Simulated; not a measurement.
PBE against PBE0 for [SnBr2]+, multiplicity 2. Each level is taken at its own relaxed geometries (where no basis is named, def2-TZVP with def2 ECPs; DFT functionals carry a dispersion term only where D3 is named).

The structure compared is the lowest at PBE0 among those that both levels reach and that pass the checks made (modes over 15 cm⁻¹, clear bonding, no singlet with degenerate open orbitals and, where defined, T1 under 0.022 for singlets or 0.03 for open shells and <S²> within 0.1 of the pure value). Its geometry at PBE0:

```xyz
3

Sn     0.0000     0.0000     0.7998
Br     1.0878     1.8085    -0.3999
Br    -1.0878    -1.8085    -0.3999
```
Charge +1, spin multiplicity 2.

At PBE another end (same bonds; that end against this one: Br–Sn 2.62 against 2.47 Å; sorted bond angles differing by up to 51°, perhaps another electronic state; C2v) lies 1.4 kcal/mol lower; it is left out because it fails a check (borderline bonding).

```csv
quantity,PBE,PBE0,PBE − PBE0
mean Br–Sn bond (Å),2.466,2.428,+0.039
highest mode (cm⁻¹),258,282,-23
harmonic zero-point energy (kcal/mol),0.76,0.83,-0.07
```

The ab initio and DFT runs are unrestricted. Only some starts were tried; other isomers or loose complexes may lie lower. Modes are matched by rank, not by symmetry. 

PBE0 is itself an approximate functional, so these are differences between two approximations. Differences are taken before rounding.
Like structures have the same bonds, angles within 12° and torsions within 30°; open shells and d-metal species must also agree within 0.045 Å and 12 % in the top mode, and such a diatomic may not be both longer by over 0.015 Å and stiffer by over 3 % at one level, to screen out the grossest mismatches of electronic state.
Spin–orbit coupling is left out, which matters for heavy atoms.
Bonds are judged by distance (1.2 times the sum of covalent radii, 1.32 for bridging hydrogen, 1.5 where pieces are held stiffly; atoms across a flat four-ring of two O, N, S or halogen bridges, and doubly bridged s-block atoms, are not joined).
